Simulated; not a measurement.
The numbers below are computed, except where a source is named.
Ho+, configuration [Xe] 4f11 6s1.

Code: a radial shooting solver on a logarithmic mesh with Libxc functionals. Model: Dirac Kohn-Sham, PBE, spin-unpolarised, spherical densities, point nucleus; open shells fill j = l - 1/2 first.

Energy parts (Ry):
part                       energy
total                 -25256.5460
kinetic                27795.3578
electron-nucleus      -62359.4847
Hartree                 9850.9113
exchange-correlation    -543.3304

Orbitals (lengths in bohr, moments of r in powers of bohr; r(max) is where P^2 peaks):
orbital  occ.  eigenvalue (Ry)      <r^2>   r(max)      <r>
1s1/2       2        -4075.004  0.0005880  0.01311  0.02074
2s1/2       2        -681.6016   0.009108  0.07478  0.08752
2p1/2       2        -648.6951   0.006581  0.05625  0.07290
2p3/2       4        -585.7074   0.007804  0.06237  0.08007
3s1/2       2        -152.5820    0.06027   0.2114   0.2294
3p1/2       2        -138.1985    0.05588   0.1990   0.2191
3p3/2       4        -125.0421    0.06277   0.2118   0.2326
3d3/2       4        -100.4091    0.04961   0.1675   0.2054
3d5/2       6        -97.53488    0.05152   0.1711   0.2096
4s1/2       2        -30.51343     0.3041   0.4842   0.5188
4p1/2       2        -24.80445     0.3183   0.4869   0.5286
4p3/2       4        -21.85511     0.3565   0.5142   0.5596
4d3/2       4        -12.46444     0.4048   0.5182   0.5903
4d5/2       6        -11.92950     0.4200   0.5270   0.6013
4f5/2       6         -0.74217     0.9736   0.5213   0.8406
4f7/2       5         -0.67047      1.034   0.5266   0.8616
5s1/2       2         -4.17660      1.840    1.136    1.278
5p1/2       2         -2.64318      2.375    1.242    1.444
5p3/2       4         -2.27491      2.750    1.328    1.553
6s1/2       1         -0.65765      15.21    3.195    3.674

The highest occupied level is 6s1/2 at -8.948 eV. Summed over all electrons, <r^2> = 53.52 bohr^2, which gives a Langevin (diamagnetic) susceptibility term of -42.4 x 10^-6 cm^3/mol.

Run time: the run behind this took 0.26 s of wall time on one thread (processor not recorded).
